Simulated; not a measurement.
Results of a calculation; reference values are marked as such.
Ag+, configuration [Kr] 4d10. Level of theory: Dirac Kohn-Sham, LDA (Slater exchange, VWN5 correlation), spin-unpolarised, spherical densities, finite nucleus; Fermi nuclear charge, rms radius 4.5454 fm (a radial shooting solver on a logarithmic mesh with Libxc functionals).

Normalised radial functions P(r) = r R(r) (large component), r in bohr:

| r | 4p3/2 |
|---|---|
| 0.004105 | 0.0081 |
| 0.005345 | 0.0132 |
| 0.007016 | 0.0216 |
| 0.009136 | 0.0346 |
| 0.01199 | 0.0553 |
| 0.01562 | 0.0853 |
| 0.0205 | 0.1296 |
| 0.02669 | 0.1877 |
| 0.03503 | 0.2613 |
| 0.04562 | 0.3366 |
| 0.05987 | 0.3949 |
| 0.07796 | 0.3955 |
| 0.1023 | 0.2919 |
| 0.1333 | 0.0641 |
| 0.1749 | -0.2644 |
| 0.2278 | -0.5452 |
| 0.2989 | -0.5979 |
| 0.3924 | -0.2765 |
| 0.5109 | 0.3138 |
| 0.6707 | 0.8999 |
| 0.8733 | 1.1343 |
| 1.146 | 0.9623 |
| 1.493 | 0.5979 |
| 1.959 | 0.2665 |
| 2.551 | 0.0863 |
| 3.348 | 0.0175 |
| 4.36 | 0.0022 |

4p3/2: eigenvalue -65.362 eV, 2 radial nodes at r = 0.141, 0.448 bohr, <r> = 1.01 bohr, 90 % of the charge inside 1.50 bohr.

The calculation behind this took 0.16 s on one thread (processor not recorded).
